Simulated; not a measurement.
The numbers below are computed, except where a source is named.
Task: The uranium ion U32+, [Kr] 4d10 4f14. Code: a radial shooting solver on a logarithmic mesh with Libxc functionals. Model: non-relativistic Kohn-Sham, r2SCAN, spin-polarised, spherical densities, point nucleus; meta-GGA in the generalised Kohn-Sham scheme. Every spin shell is full or empty, so the densities are truly spherical. Functionals are evaluated on that one density, not self-consistently. Rank these orbital-free kinetic functionals by their error against the exact value of the orbitals, and give that value: Thomas-Fermi, TF + vW/5, APBEK, revAPBEK, Perdew 92, LKT, PG1, DePristo-Kress, Ernzerhof.

Result: Exact: 25202.9 hartree. From best to worst, with 100 (|E| - |E exact|)/|E exact| (equal figures are ties): APBEK +0.08, DePristo-Kress -0.16, revAPBEK +0.21, Ernzerhof -0.40, Perdew 92 -0.61, TF + vW/5 +2.45, Thomas-Fermi -4.46, PG1 +12.21, LKT +15.61.

Run time: the calculation behind this took 0.23 s of wall time on one thread (processor not recorded).
